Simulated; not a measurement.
The numbers below are computed, except where a source is named.
Bk2+, 95 electrons, occupied as [Rn] 5f9 (the NIST ground configuration). Code: a radial shooting solver on a logarithmic mesh with Libxc functionals. Model: Dirac Kohn-Sham, PBEsol, spin-unpolarised, spherical densities, finite nucleus; open shells are shared between the two j in proportion to 2j + 1; Fermi nuclear charge, rms radius 5.82 fm (estimated from 0.836 A^(1/3) + 0.57 fm).

Radial electron density D(r) = 4 pi r^2 rho(r):

r (bohr),D(r) (e/bohr)
0.001671,56.00
0.002247,76.23
0.003021,99.78
0.004062,124.1
0.005461,144.4
0.007342,154.8
0.009872,151.9
0.01317,140.7
0.0177,135.5
0.0238,152.0
0.032,181.5
0.04302,187.8
0.05784,162.5
0.07776,159.4
0.1037,185.8
0.1394,161.2
0.1875,119.4
0.2521,136.6
0.3389,110.8
0.4556,56.72
0.6126,46.23
0.817,35.22
1.098,20.53
1.477,12.03
1.986,5.260
2.67,1.334
3.589,0.1808
4.826,0.01277

D(r) has 4 maxima, at r = 0.00795, 0.0391, 0.110, 0.267 bohr, and minima at 0.0167, 0.0684, 0.192 bohr, inside which lie 2.10, 10.81, 30.20 electrons.

Timing: the calculation behind this needed 0.15 s on one thread (processor not recorded).
